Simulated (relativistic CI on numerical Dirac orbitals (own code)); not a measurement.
## Electric-dipole transitions in Ts XC

Computed by Dirac-Coulomb-Breit CI, separate exchange-only KLI orbitals for each configuration, model QED (radiative potential, 1s self-energy scaled to tabulated hydrogen-like ionisation energies up to Z = 110 and extrapolated), unscaled Slater integrals (own radial code, finite nucleus).

Configuration list (outside the closed core [Ne]): 3s2 3p6 3d10, 3s2 3p6 3d9 4s, 3s2 3p6 3d9 4p, 3s2 3p6 3d9 4d, 3s2 3p6 3d8 4s2, 3s2 3p5 3d10 4s, 3s2 3p6 3d9 4f, 3s2 3p6 3d8 4s 4p, 3s2 3p5 3d10 4p, 3s2 3p6 3d8 4s 4d, 3s2 3p6 3d8 4p2, 3s2 3p6 3d9 5s, 3s2 3p5 3d9 4s2, 3s2 3p5 3d10 4d, 3s2 3p6 3d9 5p, 3s2 3p6 3d8 4p 4d, 3s2 3p5 3d10 4f, 3s2 3p5 3d9 4s 4p, 3s2 3p6 3d9 5d, 3s2 3p6 3d9 5f, 3s2 3p6 3d9 5g, 3s 3p6 3d10 4s, 3s2 3p6 3d8 4d2, 3s2 3p5 3d9 4s 4d, 3s2 3p5 3d9 4p2, 3s2 3p4 3d10 4s2, 3s2 3p6 3d9 6s, 3s 3p6 3d9 4s2, 3s2 3p6 3d9 6p, 3s2 3p5 3d10 5s, 3s 3p6 3d10 4p, 3s2 3p5 3d9 4p 4d, 3s2 3p6 3d9 6d, 3s2 3p4 3d10 4s 4p, 3s2 3p5 3d10 5p, 3s2 3p5 3d9 4d2. Levels of other configurations are missing.

| λ vac (nm) | Lower | Upper | A (s⁻¹) | log gf | S velocity/length |
| --- | --- | --- | --- | --- | --- |
| 0.16458 | 3s2 3p6 3d10 1S_0 [1] | 3s2 3p5 3d10 4d 1P°_1 [69] | 1.06e+15 | 0.11 | 0.98 |
| 0.17375 | 3s2 3p6 3d10 1S_0 [1] | 3s2 3p6 3d9 4f 1P°_1 [59] | 2.95e+15 | 0.60 | 0.96 |
| 0.18676 | 3s2 3p6 3d10 1S_0 [1] | 3s2 3p6 3d9 4f 1P°_1 [46] | 2.80e+15 | 0.64 | 0.96 |
| 0.22502 | 3s2 3p6 3d9 4s 3D_3 [2] | 3s2 3p5 3d9 4s2 3F°_4 [193] | 2.35e+14 | 0.20 | 0.98 |
| 0.42320 | 3s2 3p6 3d9 4d 3G_5 [23] | 3s2 3p6 3d9 5f 3H°_6 [130] | 1.74e+14 | 0.78 | 0.99 |
| 0.45693 | 3s2 3p6 3d9 4f 3H°_4 [56] | 3s2 3p6 3d9 5g 3I_5 [206] | 2.98e+14 | 1.01 | 1.00 |
| 0.45728 | 3s2 3p6 3d9 4f 3H°_5 [34] | 3s2 3p6 3d9 5g 3I_6 [144] | 2.97e+14 | 1.08 | 1.00 |
| 0.45852 | 3s2 3p6 3d9 4f 3G°_4 [37] | 3s2 3p6 3d9 5g 3H_5 [147] | 2.53e+14 | 0.94 | 1.00 |
| 0.46608 | 3s2 3p6 3d9 4f 3H°_6 [40] | 3s2 3p6 3d9 5g 3I_7 [155] | 3.00e+14 | 1.17 | 0.99 |
| 0.46667 | 3s2 3p6 3d9 4f 3H°_5 [61] | 3s2 3p6 3d9 5g 3I_6 [213] | 3.00e+14 | 1.10 | 0.99 |
| 0.46747 | 3s2 3p6 3d9 4f 3F°_4 [43] | 3s2 3p6 3d9 5g 3G_5 [163] | 2.48e+14 | 0.95 | 0.99 |
| 0.46799 | 3s2 3p6 3d9 4f 3G°_5 [44] | 3s2 3p6 3d9 5g 3H_6 [161] | 2.70e+14 | 1.06 | 1.00 |
| 0.77540 | 3s2 3p6 3d9 4p 3P°_2 [4] | 3s2 3p6 3d9 4d 3D_2 [20] | 4.17e+13 | 0.27 | 0.99 |
| 0.77836 | 3s2 3p6 3d9 4p 3F°_2 [8] | 3s2 3p6 3d9 4d 3G_3 [38] | 5.16e+13 | 0.52 | 1.02 |
| 0.77912 | 3s2 3p6 3d9 4p 3F°_3 [5] | 3s2 3p6 3d9 4d 3G_4 [19] | 5.12e+13 | 0.62 | 1.02 |
| 0.81633 | 3s2 3p6 3d9 4s 3D_3 [2] | 3s2 3p6 3d9 4p 3D°_3 [15] | 2.60e+13 | 0.26 | 0.99 |
| 0.82017 | 3s2 3p5 3d10 4s 3P°_2 [10] | 3s2 3p5 3d10 4p 3D_3 [52] | 4.53e+13 | 0.50 | 1.01 |
| 0.82084 | 3s2 3p6 3d9 4s 1D_2 [3] | 3s2 3p6 3d9 4p 1D°_2 [13] | 3.70e+13 | 0.27 | 1.00 |
| 0.82157 | 3s2 3p6 3d9 4s 3D_2 [7] | 3s2 3p6 3d9 4p 3F°_3 [29] | 4.59e+13 | 0.51 | 1.02 |
| 0.82184 | 3s2 3p6 3d9 4s 3D_3 [2] | 3s2 3p6 3d9 4p 3F°_4 [12] | 4.56e+13 | 0.62 | 1.02 |

Terms are leading LS components. Brackets give the number of a level in order of energy, since labels repeat. The list gives strong lines, with weight on those to low levels, among the lowest 400 of 2705 levels, so that lines to higher ones, which can be the strongest, are missing. Levels whose partners in the same complex of configurations lie outside the list can be far off, and so can their lines. Rates are taken at the computed energies, electric ones in the length gauge. A velocity-to-length ratio far from 1 marks an uncertain rate.

At this charge energies of transitions that change n are usually good to better than 1 %, and those within a shell (Δn = 0) to a few per cent.

From the table, what is the radiative lifetime of 3s2 3p5 3d10 4d 1P°_1?

The listed rates from this level add up to about 1.06e+15 s⁻¹, 99 % of its decay; with all channels τ = 9.25e-16 s.

LS names give the leading component of a level, which can be under half, so a name can repeat, a term be missing and a line seem to break the LS rules.

Timing: the calculation behind this took 5.1 s of wall time on one thread (processor not recorded).
